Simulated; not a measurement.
In II, 48 electrons, occupied as [Kr] 4d8 5s2 4f2 (not the ground configuration).

Method: scalar-relativistic Kohn-Sham, BLYP, spin-polarised, spherical densities, finite nucleus; open shells are filled with parallel spins first (spin-orbit coupling, left out, can overturn this in heavy ions); Fermi nuclear charge, rms radius 4.6156 fm; computed with a radial shooting solver on a logarithmic mesh with Libxc functionals.

Energy parts (hartree):
part                        energy
total                  -5879.40789
kinetic                 6128.36327
electron-nucleus      -14163.96035
Hartree                 2315.06028
exchange-correlation    -158.87109

Orbitals (lengths in bohr, moments of r in powers of bohr; r(max) is where P^2 peaks):
orbital  occ.  eigenvalue (hartree)   r(max)      <r>     <r^2>
1s up       1             -1021.247  0.01922  0.02971  0.001195
1s down     1             -1021.247  0.01922  0.02971  0.001195
2s up       1             -153.9488   0.1086   0.1285   0.01947
2s down     1             -153.9299   0.1086   0.1285   0.01947
2p up       3             -138.3170  0.08691   0.1122   0.01536
2p down     3             -138.3025  0.08690   0.1122   0.01536
3s up       1             -30.15794   0.3155   0.3486    0.1390
3s down     1             -30.14840   0.3155   0.3486    0.1390
3p up       3             -25.04091   0.3087   0.3471    0.1399
3p down     3             -25.03005   0.3088   0.3471    0.1398
3d up       5             -17.09673   0.2580   0.3242    0.1249
3d down     5             -17.07995   0.2581   0.3242    0.1249
4s up       1              -5.53506   0.7671   0.8400    0.7975
4s down     1              -5.46653   0.7663   0.8396    0.7972
4p up       3              -3.98895   0.8110   0.9065    0.9373
4p down     3              -3.91985   0.8103   0.9069    0.9387
4d up       5              -1.73202   0.9100    1.096     1.411
4d down     3              -1.66716   0.9102    1.102     1.429
4f up       2              -0.11249    5.061    5.757     39.21
5s up       1              -0.98325    1.910    2.142     5.157
5s down     1              -0.95693    1.923    2.158     5.230
5p up       0              -0.65282    2.220    2.539     7.292
5p down     0              -0.63140    2.236    2.551     7.344
5d up       0              -0.27103    3.335    3.951     17.84
6s up       0              -0.28357    4.670    5.002     27.86

The highest occupied level is 4f up at -3.061 eV. The configuration is held as typed, so some empty levels lie below it. The density falls to 0.001 e/bohr^3 at r = 5.24 bohr. The electron density at the nucleus is 1.797e+05 e/bohr^3 (large components only). The spin density at the nucleus is -0.608 e/bohr^3 (1s -0.067, 2s -1.111, 3s 0.331, 4s -1.029, 5s 1.268).

The run behind this took 0.24 s of wall time on one thread of Arm Neoverse V2. The host was shared, so the time is rough.
